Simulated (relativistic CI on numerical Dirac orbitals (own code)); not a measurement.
# Line list: Electric-dipole lines, Ra LXXV

Method of calculation: Dirac-Coulomb-Breit CI, separate exchange-only KLI orbitals for each configuration, model QED, unscaled Slater integrals (own radial code, finite nucleus).

CI space (outside the closed core [Ne]): 3s²3p², 3s²3p3d, 3s3p³, 3s²3d², 3p⁴, 3s3p²3d, 3p²3d², 3s3p3d², 3p³3d, 3s²3d4s, 3s²3d4p, 3s²3p4s, 3s3p3d4s, 3p³4s, 3s²3p4p, 3s3p3d4p. Levels of other configurations are missing.

```csv
λ vac (nm),Lower,Upper,A (s⁻¹),gf,Branching (%)
1.0484,3s²3p3d ³F°2 [6],3s²3d² ³F2 [46],1.01e+13,8.28e-01,30.1
1.0687,3s²3p3d ³P°2 [8],3s²3d² ³P1 [73],1.90e+13,9.77e-01,95.6
1.0714,3s²3p² ³P0 [1],3s²3p3d ³D°1 [7],2.26e+13,1.17e+00,99.9
1.0727,3s3p²3d ³F2 [13],3s3p3d² ³D°1 [101],2.01e+13,1.04e+00,96.1
1.0730,3s²3p² ³P1 [2],3s²3p3d ³D°2 [25],6.61e+12,5.70e-01,26.7
1.0741,3s²3p3d ³P°2 [8],3s²3d² ³P2 [72],1.49e+13,1.29e+00,72.7
1.0742,3s²3p² ³P1 [2],3s²3p3d ³P°1 [23],1.84e+13,9.56e-01,92.5
1.0745,3s²3p3d ³D°1 [7],3s²3d² ³P0 [48],3.70e+13,6.41e-01,99.3
1.0750,3s3p²3d ³D2 [11],3s3p3d² ³D°2 [77],2.00e+13,1.73e+00,84.2
1.0778,3s²3p3d ³F°3 [9],3s²3d² ¹G4 [71],1.53e+13,2.40e+00,95.1
1.0795,3s3p³ ³D°1 [5],3s3p²3d ³D1 [44],2.14e+13,1.12e+00,87.5
1.0809,3s3p²3d ³D3 [12],3s3p3d² ³F°4 [97],1.57e+13,2.47e+00,94.9
1.0826,3s3p²3d ³G4 [33],3s3p3d² ³F°4 [159],1.20e+13,1.90e+00,58.9
1.0833,3s3p³ ³P°2 [4],3s3p²3d ³D2 [42],1.50e+13,1.32e+00,84.5
1.0835,3s²3p² ¹D2 [3],3s²3p3d ³D°2 [25],1.81e+13,1.59e+00,73.3
1.0837,3s3p²3d ³F2 [13],3s3p3d² ³G°3 [100],1.25e+13,1.54e+00,84.3
1.0856,3s3p²3d ³F2 [13],3s3p3d² ³F°2 [99],1.41e+13,1.24e+00,75.5
1.0862,3s3p²3d ³D3 [12],3s3p3d² ³P°2 [96],9.43e+12,8.34e-01,75.8
1.0865,3s²3p3d ³P°2 [8],3s²3d² ³F3 [70],6.72e+12,8.32e-01,33.8
1.0889,3s²3p3d ³F°3 [9],3s²3d² ³F3 [70],1.24e+13,1.55e+00,62.5
1.0891,3s3p²3d ³D3 [12],3s3p3d² ⁵D°3 [95],1.41e+13,1.75e+00,94.9
1.0893,3s3p³ ³P°2 [4],3s3p²3d ³P1 [39],9.55e+12,5.10e-01,81.9
1.0950,3s3p³ ³P°2 [4],3s3p²3d ³D3 [38],9.02e+12,1.13e+00,82.8
1.0951,3s²3p² ¹D2 [3],3s²3p3d ³F°3 [22],1.00e+13,1.26e+00,99.9
1.0977,3s²3p3d ³F°2 [6],3s3p²3d ³F2 [43],6.58e+12,5.94e-01,29.6
1.1057,3s²3p3d ³D°1 [7],3s²3d² ³F2 [46],2.32e+13,2.12e+00,69.5
1.1129,3s²3p² ³P2 [14],3s3p³ ¹P°1 [104],1.72e+13,9.60e-01,71.3
1.1236,3s²3p3d ³F°4 [27],3s3p²3d ³F4 [141],1.39e+13,2.37e+00,70.8
1.1240,3s²3p3d ³F°3 [9],3s3p²3d ³D2 [64],9.96e+12,9.43e-01,72.5
1.1242,3s3p²3d ³D2 [11],3s3p3d² ⁵G°3 [69],9.35e+12,1.24e+00,98.6
1.1272,3s²3p3d ³F°4 [27],3s3p²3d ³D3 [139],1.24e+13,1.65e+00,94.4
1.1282,3s²3p3d ³D°2 [25],3s3p²3d ³F2 [130],1.98e+13,1.89e+00,52.3
1.1304,3s²3p3d ³F°2 [6],3s3p²3d ³D1 [41],1.24e+13,7.10e-01,89.6
1.1312,3s²3p² ¹D2 [3],3s3p³ ³P°1 [21],1.19e+13,6.86e-01,77.4
1.1319,3s²3p3d ³F°2 [6],3s3p²3d ³G3 [40],1.08e+13,1.45e+00,87.9
1.1340,3s²3p3d ³F°3 [22],3s3p²3d ³F3 [127],1.55e+13,2.10e+00,56.4
1.1466,3s²3p3d ³D°2 [25],3s3p²3d ³F3 [127],1.00e+13,1.39e+00,36.5
1.1514,3s²3p² ¹D2 [3],3s3p³ ¹D°2 [19],5.08e+12,5.04e-01,93.2
1.1543,3s²3d² ³F2 [46],3s3p3d² ³G°3 [164],2.45e+13,3.43e+00,66.5
1.1584,3s²3p3d ³F°3 [9],3s3p²3d ³F4 [57],4.34e+12,7.85e-01,87.1
1.1596,3s²3p² ³P2 [14],3s3p³ ³P°2 [103],1.01e+13,1.02e+00,99.6
1.1598,3s²3p3d ³P°2 [8],3s3p²3d ³D3 [56],6.98e+12,9.85e-01,87.6
1.1608,3s²3p3d ³D°1 [7],3s3p²3d ³F2 [43],6.86e+12,6.92e-01,30.8
2.5288,3s²3p² ³P2 [14],3s²3p3d ³D°3 [34],1.37e+12,9.22e-01,99.6
2.6288,3s²3p² ¹D2 [3],3s²3p3d ³F°3 [9],5.89e+11,4.27e-01,100.0
```

Terms are leading LS components. Brackets give the number of a level in order of energy, since labels repeat. The list gives strong lines, with weight on those to low levels, without lines whose two gauges differ by over a factor of 2.5, among the lowest 200 of 552 levels, so that lines to higher ones, which can be the strongest, are missing. Levels whose partners in the same complex of configurations lie outside the list can be far off, and so can their lines. Rates are taken at the computed energies, electric ones in the length gauge.

At this charge energies of transitions that change n are usually good to better than 1 %, and those within a shell (Δn = 0) to a few per cent.

(1) From the table, what is the radiative lifetime of 3s²3d² ³F2?

Results:

(1) The listed rates from this level add up to about 3.32e+13 s⁻¹, 100 % of its decay; with all channels τ = 3.00e-14 s.

LS names give the leading component of a level, which can be under half, so a name can repeat, a term be missing and a line seem to break the LS rules.

The calculation behind this needed 0.46 s on one thread (processor not recorded).
